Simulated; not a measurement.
Vertical singlet–triplet gap (eV) of eight silicon and germanium compounds: PBE beside CAM-B3LYP, computed with an electronic-structure code for isolated molecules in the bases named; differences from unrounded values. The eight are the first of their class met in an unordered collection, after screening for sound electronic states; none was chosen by its value. Functionals give these values as differences of separate SCF runs (ΔSCF), EOM-CCSD as a root; each molecule has one DFT geometry for both levels.

```csv
molecule,basis,CAM-B3LYP,PBE,difference
"F3GeHS, SMILES [F][Ge]([F])([SH])[F]",def2-SVPD,5.20,5.00,-0.20
"C2H4ClFSi, SMILES C=C[Si@H](F)Cl",def2-SVPD,4.18,4.25,0.08
"F2H4SSi2, SMILES F[SiH](F)S[SiH3]",def2-SVPD,5.99,5.46,-0.54
"Cl2GeH4Si, SMILES Cl[SiH](Cl)[GeH3]",def2-SVPD,6.19,5.46,-0.73
"C3H11NSi2, SMILES C=CN([SiH3])C[SiH3]",def2-SVPD,3.85,3.77,-0.07
"CH10O2Si3, SMILES OC[Si@H](O)[SiH2][SiH3]",def2-SVPD,5.91,5.20,-0.71
"H7P3Si, SMILES P[SiH](P)P",def2-SVPD,5.37,4.79,-0.58
"C4H7NSi, SMILES C1=C[SiH2]C=NC1",def2-SVPD,3.34,3.17,-0.17
```

PBE lies below CAM-B3LYP in 7 and above it in 1 of the eight; the mean signed difference is -0.36 and the largest -0.73 eV.
